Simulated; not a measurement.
One start relaxed at several levels (unnamed code in def2-TZVP; PBE unrestricted, r2SCAN unrestricted, B3LYP (VWN5) unrestricted, PBE0 unrestricted): TiBr4, multiplicity 1.

```xyz
5

Ti     0.0009     0.0102    -0.0222
Br     1.8311    -0.5307    -1.3547
Br     0.7004     0.3450     2.2339
Br    -1.0049     1.9558    -0.7988
Br    -1.5275    -1.7803    -0.0582
```
Charge 0, spin multiplicity 1.

Bonds are judged by distance (1.2 times the sum of covalent radii, 1.32 for bridging hydrogen, 1.5 where pieces are held stiffly; atoms across a flat four-ring of two O, N, S or halogen bridges, and doubly bridged s-block atoms, are not joined).

| level | first stationary point | lowering from it (kcal/mol) | final structure | point group | Br–Ti bonds (Å) | lowest mode (cm⁻¹) | rough cost (core-s, shared machine) |
|---|---|---|---|---|---|---|---|
| PBE | minimum | 0.0 | same bonds, tetrahedral | Td | 2.338 | 67 | 600 |
| r2SCAN | minimum | 0.0 | same bonds, tetrahedral | Td | 2.326 to 2.327 | 70 | 900 |
| B3LYP (VWN5) | minimum | 0.0 | same bonds, tetrahedral | Td | 2.337 | 70 | 1000 |
| PBE0 | minimum | 0.0 | same bonds, tetrahedral | Td | 2.316 | 70 | 800 |

No other multiplicity that converged ends lower. At the end point <S²> = 0.00.
